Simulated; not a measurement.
Cost and result for the atomization energy of C2H8FNSi, SMILES `C[SiH2]NCF` (13 atoms, 12 bonds).

Z-matrix (Å, degrees):
```
C
Si 1 1.863
H 1 1.093 2 109.5
H 1 1.092 2 111.5 3 118.7
H 1 1.092 2 111.5 3 -119.7
N 2 1.740 1 109.3 3 174.8
H 2 1.491 1 109.0 3 -60.6
H 2 1.488 1 111.9 3 58.1
C 6 1.402 2 124.1 1 43.8
H 6 1.009 2 117.1 1 -164.0
F 9 1.404 6 113.0 2 74.2
H 9 1.093 6 111.3 2 -166.9
H 9 1.093 6 110.6 2 -44.3
```

Charge 0, multiplicity 1. All single points use the PBE0-D4/def2-TZVP geometry. It is one conformer, not always the lowest. Program: an electronic-structure code. All runs use 4 threads of an Arm Neoverse V1 on a shared host. Times are those of one run each, without the atoms' runs, and a repeat can differ threefold. Electronic energies, without spin–orbit coupling; frozen cores. CCSD(T)/CBS adds CCSD(T) − MP2 in def2-TZVPP to the MP2 limit, and its time is that of the two runs behind it. T1 = 0.011. B3LYP takes the VWN-RPA correlation (the form of Gaussian; ORCA's B3LYP/G).

CCSD(T)/CBS is a level of theory with its own doubt, some kJ/mol a heavy atom from the limit and from the frozen cores, so smaller differences don't rank the functionals.

```json
{"level": "PBE-D4/def2-TZVPP (with forces)", "functions": "278", "wall time": "3.1 s"}
{"level": "PBE0-D4/def2-TZVPP", "functions": "278", "wall time": "3.6 s"}
{"level": "r2SCAN-D4/def2-TZVPP (with forces)", "functions": "278", "wall time": "6 s"}
{"level": "B3LYP-D4/def2-TZVPP (with forces)", "functions": "278", "wall time": "6 s"}
{"level": "B2PLYP/def2-TZVPP", "functions": "278", "wall time": "7 s"}
{"level": "ωB97X-V/def2-TZVPP", "functions": "278", "wall time": "9.5 s"}
{"level": "ωB97M-V/def2-TZVPP (with forces)", "functions": "278", "wall time": "14 s"}
{"level": "MP2/def2-QZVPP", "functions": "538", "wall time": "41 s"}
{"level": "CCSD(T)/def2-TZVPP", "functions": "278", "wall time": "4.9 min"}
{"level": "CCSD(T)/CBS(def2)", "functions": "–", "wall time": "5.5 min"}
```

What atomization energy does each give, and how far from CCSD(T)/CBS? (Estimate.)

Computed: 
```
                             level  atomization (kJ/mol)  difference from CCSD(T)/CBS  per bond
   PBE-D4/def2-TZVPP (with forces)                4776.3                         68.6       5.7
                PBE0-D4/def2-TZVPP                4702.4                         -5.3      -0.4
r2SCAN-D4/def2-TZVPP (with forces)                4702.6                         -5.1      -0.4
 B3LYP-D4/def2-TZVPP (with forces)                4715.6                          7.9       0.7
                 B2PLYP/def2-TZVPP                4659.3                        -48.4      -4.0
                ωB97X-V/def2-TZVPP                4729.2                         21.5       1.8
  ωB97M-V/def2-TZVPP (with forces)                4724.2                         16.5       1.4
                    MP2/def2-QZVPP                4705.5                         -2.2      -0.2
                CCSD(T)/def2-TZVPP                4584.9                       -122.8     -10.2
                 CCSD(T)/CBS(def2)                4707.7                          0.0       0.0
```

The D4 term adds +38.3 kJ/mol with B3LYP and +20.2 kJ/mol with PBE0; it sums over pairs of atoms, weighted by their polarisabilities, and B3LYP, whose exchange is more repulsive, gets the larger term. From PBE to PBE0 (25 % exact exchange), in def2-TZVPP and without D4, the atomization energy moves by −70.2 kJ/mol: exact exchange takes away binding that semilocal exchange gives to molecules. In def2-TZVPP, CCSD(T) changes the Hartree–Fock value by +1150.3 kJ/mol (the triples alone add +59.2 kJ/mol) and MP2 changes it by +1197.8 kJ/mol; breaking electron pairs costs correlation energy, which Hartree–Fock lacks.
